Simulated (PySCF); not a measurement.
Calculation: PBE-D3(BJ)/def2-TZVP // PBE0-D3(BJ)/def2-TZVP (PySCF). Isolated molecules, 0 K electronic values unless said otherwise. 

Reference species (SMILES): `[SiH2]=C1[SiH2][SiH2]1` (neutral, multiplicity 1).

```
Item                       Value
----------------------  --------
HOMO                    -5.70 eV
LUMO                    -2.88 eV
S1 oscillator strength     0.002
```

After one change: the HOMO decreases by 0.27 eV; the LUMO goes up by 0.33 eV; the S1 oscillator strength is nearly the same.

Question: What was changed between the two runs? The new species is one of these.
A. `C1=[SiH][SiH2][SiH2]1`
B. `[SiH2]=C=[SiH][SiH3]`
C. `C1[SiH]=[SiH][SiH2]1`
D. `[SiH2]=C[SiH]=[SiH2]` (Si–C–Si–Si torsion 48°)

Answer: A, `C1=[SiH][SiH2][SiH2]1`
